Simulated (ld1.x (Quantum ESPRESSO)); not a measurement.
**Building the ultrasoft potential for Mn (LDA (PZ), fully relativistic).**

ld1.x (Quantum ESPRESSO) 7.5 was run on this input:

```
&input
   title='Mn', zed=25., rel=2, dft='PZ', iswitch=3,
   config='[Ar] 3d5 4s1.75 4p0.25', rel_dist='average',
   nld=5, rlderiv=1.70, eminld=-8.0, emaxld=5.0, deld=0.04
 /
 &inputp
   pseudotype=3, tm=.true., lloc=-1, rcloc=0.75,
   nlcc=.false.,
   which_augfun='PSQ', rmatch_augfun_nc=.true.,
   file_pseudopw='Mn.UPF', file_wfcaegen='ae.wfc', file_wfcncgen='nc.wfc', file_beta='beta', file_chi='chi', file_wfcusgen='us.wfc'
 /
6
3S  1  0   2.00   0.00  1.30  1.45  0.0
4S  2  0   1.75   0.00  1.30  1.45  0.0
3P  2  1   6.00   0.00  1.35  1.55  0.0
4P  3  1   0.25   0.00  1.35  1.55  0.0
3D  3  2   5.00   0.00  0.65  0.90  0.0
3D  3  2   0.00   2.00  0.65  0.90  0.0
 &test
   configts(1)='3s2 3p6 3d5 4s1.75 4p0.25'
 /
```

Command:

```bash
ld1.x < Mn.in > Mn.out
```

Resulting log (shortened: banner, matrices, multipoles, cross overlaps and the repeated all-electron block are left out):

```
Program LD1 v.7.5
     --------------------------- All-electron run ----------------------------

     Mn
     dirac relativistic calculation

     atomic number is 25.00
     dft =PZ   lsd =0 sic =0 latt =0  beta=0.20 tr2=1.0E-14
     Exchange-correlation= PZ
                           (   1   1   0   0   0   0   0)
     mesh =1187 r(mesh) = 100.09544 a.u. xmin = -7.00 dx = 0.01250
     1 Ry =  13.60569312 eV, c = 137.03599908

     n l j   nl                  e(Ry)          e(Ha)          e(eV)
     Spin orbit split results
     1 0 0.5 1S 1( 2.00)      -471.4018      -235.7009     -6413.7485
     2 0 0.5 2S 1( 2.00)       -54.5670       -27.2835      -742.4215
     2 1 0.5 2P 1( 2.00)       -46.8151       -23.4075      -636.9514
     2 1 1.5 2P 1( 4.00)       -46.0504       -23.0252      -626.5479
     3 0 0.5 3S 1( 2.00)        -6.3071        -3.1535       -85.8124
     3 1 0.5 3P 1( 2.00)        -4.0982        -2.0491       -55.7590
     3 1 1.5 3P 1( 4.00)        -4.0041        -2.0020       -54.4782
     3 2 1.5 3D 1( 2.00)        -0.5505        -0.2753        -7.4906
     3 2 2.5 3D 1( 3.00)        -0.5418        -0.2709        -7.3714
     4 0 0.5 4S 1( 1.75)        -0.4087        -0.2043        -5.5606
     4 1 0.5 4P 1( 0.08)        -0.1268        -0.0634        -1.7257
     4 1 1.5 4P 1( 0.17)        -0.1236        -0.0618        -1.6813
     Averaged results
     1 0     1S 1( 2.00)      -471.4018      -235.7009     -6413.7485
     2 0     2S 1( 2.00)       -54.5670       -27.2835      -742.4215
     2 1     2P 1( 6.00)       -46.3053       -23.1527      -630.0158
     3 0     3S 1( 2.00)        -6.3071        -3.1535       -85.8124
     3 1     3P 1( 6.00)        -4.0355        -2.0177       -54.9051
     3 2     3D 1( 5.00)        -0.5453        -0.2726        -7.4191
     4 0     4S 1( 1.75)        -0.4087        -0.2043        -5.5606
     4 1     4P 1( 0.25)        -0.1247        -0.0623        -1.6961

     final scf error:  9.5E-15 reached in  29 iterations

     Etot =   -2312.245482 Ry,   -1156.122741 Ha,  -31459.702448 eV

     Ekin =    2340.746923 Ry,    1170.373461 Ha,   31847.484308 eV
     Encl =   -5527.889834 Ry,   -2763.944917 Ha,  -75210.772704 eV
     Eh   =     974.370534 Ry,     487.185267 Ha,   13256.986478 eV
     Exc  =     -99.473104 Ry,     -49.736552 Ha,   -1353.400531 eV

     normalization and overlap integrals

     s(1S/1S) =  1.000000  <r> =   0.0610  <r2> =    0.0050  r(max) =   0.0400
     s(2S/2S) =  1.000000  <r> =   0.2799  <r2> =    0.0926  r(max) =   0.2331
     s(2P/2P) =  1.000000  <r> =   0.2454  <r2> =    0.0742  r(max) =   0.1861
     s(2P/2P) =  1.000000  <r> =   0.2484  <r2> =    0.0759  r(max) =   0.1885
     s(3S/3S) =  1.000000  <r> =   0.8532  <r2> =    0.8413  r(max) =   0.7361
     s(3P/3P) =  1.000000  <r> =   0.8991  <r2> =    0.9553  r(max) =   0.7454
     s(3P/3P) =  1.000000  <r> =   0.9084  <r2> =    0.9751  r(max) =   0.7547
     s(3D/3D) =  1.000000  <r> =   1.2142  <r2> =    1.9900  r(max) =   0.7547
     s(3D/3D) =  1.000000  <r> =   1.2208  <r2> =    2.0135  r(max) =   0.7547
     s(4S/4S) =  1.000000  <r> =   3.0488  <r2> =   10.7989  r(max) =   2.4747
     s(4P/4P) =  1.000000  <r> =   4.3398  <r2> =   22.5078  r(max) =   3.3405
     s(4P/4P) =  1.000000  <r> =   4.3891  <r2> =   23.0205  r(max) =   3.3825

     ------------------------ End of All-electron run ------------------------

     --------------------- Generating US pseudopotential ---------------------

      Generating local potential from pseudized AE potential:
      Matching radius rcloc =   0.7500

      Local pseudo, rcloc= 0.745 Estimated cut-off energy=    43.88 Ry

     Fully relativistic calculation: |psi|^2

     Wfc 3S LC norm =  0.99968420 SC norm =  0.00031519 missing  0.00000061

     Wfc 4S LC norm =  0.99996998 SC norm =  0.00002674 missing  0.00000328

     Wfc 3P LC norm =  0.99972168 SC norm =  0.00027794 missing  0.00000038

     Wfc 3P LC norm =  0.99972622 SC norm =  0.00027218 missing  0.00000159

     Wfc 4P LC norm =  0.99998529 SC norm =  0.00001273 missing  0.00000197

     Wfc 4P LC norm =  0.99998562 SC norm =  0.00001027 missing  0.00000412

     Wfc 3D LC norm =  0.99983416 SC norm =  0.00016579 missing  0.00000006

     Wfc 3D LC norm =  0.99983539 SC norm =  0.00015735 missing  0.00000726
      Wfc-us  3S rcutus= 1.464  Estimated cut-off energy=    25.45 Ry
      Wfc-us  4S rcutus= 1.464  Estimated cut-off energy=    52.29 Ry
      Wfc-us  3P rcutus= 1.539  Estimated cut-off energy=    35.76 Ry
      Wfc-us  3P rcutus= 1.539  Estimated cut-off energy=    35.70 Ry
      Wfc-us  4P rcutus= 1.539  Estimated cut-off energy=    67.36 Ry
      Wfc-us  4P rcutus= 1.539  Estimated cut-off energy=    67.14 Ry
      Wfc-us  3D rcutus= 0.910  Estimated cut-off energy=   135.26 Ry
      Wfc-us  3D rcutus= 0.910  Estimated cut-off energy=   135.23 Ry
      Wfc-us  3D rcutus= 0.910  Estimated cut-off energy=   143.94 Ry
      Wfc-us  3D rcutus= 0.910  Estimated cut-off energy=   143.82 Ry

     Q pseudized with Bessel functions
     Expected ecutrho=     951.4507 due to l1=  2   l2=  2

     ------------------- End of pseudopotential generation -------------------

     Computing logarithmic derivative in   1.69028
     Computing logarithmic derivative in   1.69028
     Computing the partial wave expansion
     R is outside the sphere for l=    0 j= 0.50
     R is outside the sphere for l=    0 j= 0.50
     R is outside the sphere for l=    1 j= 0.50
     R is outside the sphere for l=    1 j= 0.50
     R is outside the sphere for l=    1 j= 1.50
     R is outside the sphere for l=    1 j= 1.50
     R is outside the sphere for l=    2 j= 1.50
     R is outside the sphere for l=    2 j= 1.50
     R is outside the sphere for l=    2 j= 2.50
     R is outside the sphere for l=    2 j= 2.50

     ---------------------- Testing the pseudopotential ----------------------

     Mn
     dirac relativistic calculation

     atomic number is 25.00   valence charge is 15.00
     dft =PZ   lsd =0 sic =0 latt =0  beta=0.20 tr2=1.0E-14
     mesh =1187 r(mesh) = 100.09544 xmin = -7.00 dx = 0.01250

     n l  j  nl             e AE (Ry)       e PS (Ry)    De AE-PS (Ry)
     1 0 0.5 3S   1( 2.00)       -6.30710       -6.30710       -0.00000
     2 1 0.5 3P   1( 2.00)       -4.09821       -4.09821       -0.00000
     2 1 1.5 3P   1( 4.00)       -4.00407       -4.00407        0.00000
     3 2 1.5 3D   1( 2.00)       -0.55055       -0.55045       -0.00010
     3 2 2.5 3D   1( 3.00)       -0.54179       -0.54183        0.00004
     2 0 0.5 4S   1( 1.75)       -0.40870       -0.40870       -0.00000
     3 1 0.5 4P   1( 0.08)       -0.12684       -0.12683       -0.00001
     3 1 1.5 4P   1( 0.17)       -0.12357       -0.12357       -0.00000

     eps = 3.8E-15  iter =  4

     Etot =   -2312.245482 Ry,   -1156.122741 Ha,  -31459.702448 eV
     Etotps =  -208.911282 Ry,    -104.455641 Ha,   -2842.382789 eV

     Ekin =      80.429931 Ry,      40.214966 Ha,    1094.304963 eV
     Encl =    -504.001067 Ry,    -252.000534 Ha,   -6857.283858 eV
     Ehrt =     175.506411 Ry,      87.753205 Ha,    2387.886366 eV
     Ecxc =     -21.925320 Ry,     -10.962660 Ha,    -298.309173 eV
     Epseu=      61.078763 Ry,      30.539382 Ha,     831.018912 eV

     ---------------------- End of pseudopotential test ----------------------
```

The ghost test of this file was not conclusive. Its overlap operator is not positive definite in a basis up to 400 Ry (lowest eigenvalue s -0.05, p1/2 -0.84, p3/2 -0.80), so the file is unfit for use: the generalised eigenproblem breaks down once the basis is large enough, and its test numbers describe a broken file.

Generation and configuration tests took about 1.9 s on one core of a shared server CPU.

Transferability test of the new file with ld1.x, input:

```
&input
   title='Mn', zed=25., rel=2, dft='PZ', iswitch=2,
   config='[Ar] 3d5 4s1.75 4p0.25', rel_dist='average'
 /
 &test
   file_pseudo='Mn.UPF', nconf=8,
   configts(1)='3s2 3p6 3d5 4s1.75 4p0.25',
   configts(2)='3s2 3p6 3d5 4s2 4p0',
   configts(3)='3s2 3p6 3d5 4s1 4p0',
   configts(4)='3s2 3p6 3d5 4s0 4p0',
   configts(5)='3s2 3p5 3d5 4s2 4p0',
   configts(6)='3s2 3p6 3d5 4s0 4p2',
   configts(7)='3s2 3p6 3d5 4s1 4p1',
   configts(8)='3s2 3p6 3d6 4s0 4p0'
 /
```

```bash
ld1.x < Mn.test.in > Mn.test.out
```

Pseudopotential blocks of its output, shortened (energy terms left out):

```
     ---------------------- Testing the pseudopotential ----------------------

     n l  j  nl             e AE (Ry)       e PS (Ry)    De AE-PS (Ry)
     1 0 0.5 3S   1( 2.00)       -6.30710       -6.30710       -0.00000
     2 1 0.5 3P   1( 2.00)       -4.09821       -4.09821       -0.00000
     2 1 1.5 3P   1( 4.00)       -4.00407       -4.00407        0.00000
     3 2 1.5 3D   1( 2.00)       -0.55055       -0.55045       -0.00010
     3 2 2.5 3D   1( 3.00)       -0.54179       -0.54183        0.00004
     2 0 0.5 4S   1( 1.75)       -0.40870       -0.40870       -0.00000
     3 1 0.5 4P   1( 0.08)       -0.12684       -0.12683       -0.00001
     3 1 1.5 4P   1( 0.17)       -0.12357       -0.12357       -0.00000

     eps = 3.8E-15  iter =  4

     Etot =   -2312.245482 Ry,   -1156.122741 Ha,  -31459.702448 eV
     Etotps =  -208.911282 Ry,    -104.455641 Ha,   -2842.382789 eV

     ---------------------- End of pseudopotential test ----------------------

          ---------------------- Testing the pseudopotential ----------------------

     n l  j  nl             e AE (Ry)       e PS (Ry)    De AE-PS (Ry)
     1 0 0.5 3S   1( 2.00)       -6.27574       -6.27509       -0.00065
     2 1 0.5 3P   1( 2.00)       -4.06682       -4.06670       -0.00012
     2 1 1.5 3P   1( 4.00)       -3.97266       -3.97263       -0.00003
     3 2 1.5 3D   1( 2.00)       -0.52029       -0.52027       -0.00002
     3 2 2.5 3D   1( 3.00)       -0.51155       -0.51169        0.00014
     2 0 0.5 4S   1( 2.00)       -0.38874       -0.38864       -0.00010
     3 1 0.5 4P   1( 0.00)       -0.11051       -0.11081        0.00030
     3 1 1.5 4P   1( 0.00)       -0.10734       -0.10763        0.00029

     eps = 8.8E-15  iter =  9

     Etot =   -2312.316004 Ry,   -1156.158002 Ha,  -31460.661949 eV
     Etotps =  -208.981748 Ry,    -104.490874 Ha,   -2843.341532 eV
     dEtot_ae =      -0.070522 Ry
     dEtot_ps =      -0.070466 Ry,   Delta E=      -0.000056 Ry

     ---------------------- End of pseudopotential test ----------------------

          ---------------------- Testing the pseudopotential ----------------------

     n l  j  nl             e AE (Ry)       e PS (Ry)    De AE-PS (Ry)
     1 0 0.5 3S   1( 2.00)       -6.88597       -6.88739        0.00142
     2 1 0.5 3P   1( 2.00)       -4.67757       -4.67842        0.00085
     2 1 1.5 3P   1( 4.00)       -4.58355       -4.58429        0.00074
     3 2 1.5 3D   1( 2.00)       -1.12347       -1.12405        0.00058
     3 2 2.5 3D   1( 3.00)       -1.11457       -1.11526        0.00070
     2 0 0.5 4S   1( 1.00)       -0.89446       -0.89455        0.00009
     3 1 0.5 4P   1( 0.00)       -0.54732       -0.54687       -0.00045
     3 1 1.5 4P   1( 0.00)       -0.54162       -0.54120       -0.00042

     eps = 2.5E-15  iter =  8

     Etot =   -2311.679958 Ry,   -1155.839979 Ha,  -31452.008104 eV
     Etotps =  -208.345782 Ry,    -104.172891 Ha,   -2834.688780 eV
     dEtot_ae =       0.565524 Ry
     dEtot_ps =       0.565499 Ry,   Delta E=       0.000025 Ry

     ---------------------- End of pseudopotential test ----------------------

          ---------------------- Testing the pseudopotential ----------------------

     n l  j  nl             e AE (Ry)       e PS (Ry)    De AE-PS (Ry)
     1 0 0.5 3S   1( 2.00)       -7.59164       -7.59889        0.00725  !
     2 1 0.5 3P   1( 2.00)       -5.38322       -5.38755        0.00433
     2 1 1.5 3P   1( 4.00)       -5.28929       -5.29313        0.00383
     3 2 1.5 3D   1( 2.00)       -1.81492       -1.81825        0.00333
     3 2 2.5 3D   1( 3.00)       -1.80577       -1.80914        0.00337
     2 0 0.5 4S   1( 0.00)       -1.43932       -1.44144        0.00212
     3 1 0.5 4P   1( 0.00)       -1.02779       -1.02514       -0.00265
     3 1 1.5 4P   1( 0.00)       -1.01937       -1.01687       -0.00250

     eps = 6.5E-15  iter =  9

     Etot =   -2310.513023 Ry,   -1155.256512 Ha,  -31436.131152 eV
     Etotps =  -207.178003 Ry,    -103.589001 Ha,   -2818.800330 eV
     dEtot_ae =       1.732458 Ry
     dEtot_ps =       1.733279 Ry,   Delta E=      -0.000820 Ry

     ---------------------- End of pseudopotential test ----------------------

          ---------------------- Testing the pseudopotential ----------------------

     n l  j  nl             e AE (Ry)       e PS (Ry)    De AE-PS (Ry)
     1 0 0.5 3S   1( 2.00)       -7.42644       -7.40443       -0.02201  !
     2 1 0.5 3P   1( 1.67)       -5.20282       -5.18069       -0.02212  !
     2 1 1.5 3P   1( 3.33)       -5.10565       -5.08415       -0.02150  !
     3 2 1.5 3D   1( 2.00)       -1.57406       -1.56108       -0.01299  !
     3 2 2.5 3D   1( 3.00)       -1.56385       -1.55118       -0.01268  !
     2 0 0.5 4S   1( 2.00)       -1.02322       -1.02332        0.00010
     3 1 0.5 4P   1( 0.00)       -0.63557       -0.63656        0.00099
     3 1 1.5 4P   1( 0.00)       -0.62846       -0.62930        0.00084

     eps = 5.1E-15  iter = 22

     Etot =   -2307.766197 Ry,   -1153.883098 Ha,  -31398.758671 eV
     Etotps =  -204.441783 Ry,    -102.220892 Ha,   -2781.572162 eV
     dEtot_ae =       4.479285 Ry
     dEtot_ps =       4.469499 Ry,   Delta E=       0.009786 Ry

     ---------------------- End of pseudopotential test ----------------------

          ---------------------- Testing the pseudopotential ----------------------

     n l  j  nl             e AE (Ry)       e PS (Ry)    De AE-PS (Ry)
     1 0 0.5 3S   1( 2.00)       -6.49862       -6.51230        0.01368  !
     2 1 0.5 3P   1( 2.00)       -4.28971       -4.29828        0.00857  !
     2 1 1.5 3P   1( 4.00)       -4.19565       -4.20346        0.00781  !
     3 2 1.5 3D   1( 2.00)       -0.73359       -0.73990        0.00631  !
     3 2 2.5 3D   1( 3.00)       -0.72468       -0.73099        0.00631  !
     2 0 0.5 4S   1( 0.00)       -0.52160       -0.52715        0.00555  !
     3 1 0.5 4P   1( 0.67)       -0.21105       -0.21034       -0.00071
     3 1 1.5 4P   1( 1.33)       -0.20685       -0.20630       -0.00054

     eps = 7.3E-15  iter = 16

     Etot =   -2311.722096 Ry,   -1155.861048 Ha,  -31452.581430 eV
     Etotps =  -208.383534 Ry,    -104.191767 Ha,   -2835.202420 eV
     dEtot_ae =       0.523385 Ry
     dEtot_ps =       0.527747 Ry,   Delta E=      -0.004362 Ry

     ---------------------- End of pseudopotential test ----------------------

          ---------------------- Testing the pseudopotential ----------------------

     n l  j  nl             e AE (Ry)       e PS (Ry)    De AE-PS (Ry)
     1 0 0.5 3S   1( 2.00)       -6.39451       -6.39820        0.00369
     2 1 0.5 3P   1( 2.00)       -4.18567       -4.18749        0.00182
     2 1 1.5 3P   1( 4.00)       -4.09157       -4.09311        0.00154
     3 2 1.5 3D   1( 2.00)       -0.63447       -0.63546        0.00098
     3 2 2.5 3D   1( 3.00)       -0.62565       -0.62672        0.00107
     2 0 0.5 4S   1( 1.00)       -0.46205       -0.46332        0.00127
     3 1 0.5 4P   1( 0.33)       -0.16733       -0.16675       -0.00058
     3 1 1.5 4P   1( 0.67)       -0.16366       -0.16315       -0.00051

     eps = 4.3E-15  iter = 15

     Etot =   -2312.027541 Ry,   -1156.013770 Ha,  -31456.737215 eV
     Etotps =  -208.692740 Ry,    -104.346370 Ha,   -2839.409372 eV
     dEtot_ae =       0.217941 Ry
     dEtot_ps =       0.218542 Ry,   Delta E=      -0.000602 Ry

     ---------------------- End of pseudopotential test ----------------------

          ---------------------- Testing the pseudopotential ----------------------

     n l  j  nl             e AE (Ry)       e PS (Ry)    De AE-PS (Ry)
     1 0 0.5 3S   1( 2.00)       -6.50966       -6.51607        0.00641  !
     2 1 0.5 3P   1( 2.00)       -4.31184       -4.31575        0.00391
     2 1 1.5 3P   1( 4.00)       -4.21958       -4.22285        0.00327
     3 2 1.5 3D   1( 2.40)       -0.81369       -0.81551        0.00182
     3 2 2.5 3D   1( 3.60)       -0.80578       -0.80760        0.00182
     2 0 0.5 4S   1( 0.00)       -0.78040       -0.77936       -0.00104
     3 1 0.5 4P   1( 0.00)       -0.46205       -0.45944       -0.00262
     3 1 1.5 4P   1( 0.00)       -0.45728       -0.45477       -0.00251

     eps = 4.1E-15  iter = 11

     Etot =   -2311.799741 Ry,   -1155.899870 Ha,  -31453.637837 eV
     Etotps =  -208.467838 Ry,    -104.233919 Ha,   -2836.349426 eV
     dEtot_ae =       0.445741 Ry
     dEtot_ps =       0.443444 Ry,   Delta E=       0.002297 Ry

     ---------------------- End of pseudopotential test ----------------------
```
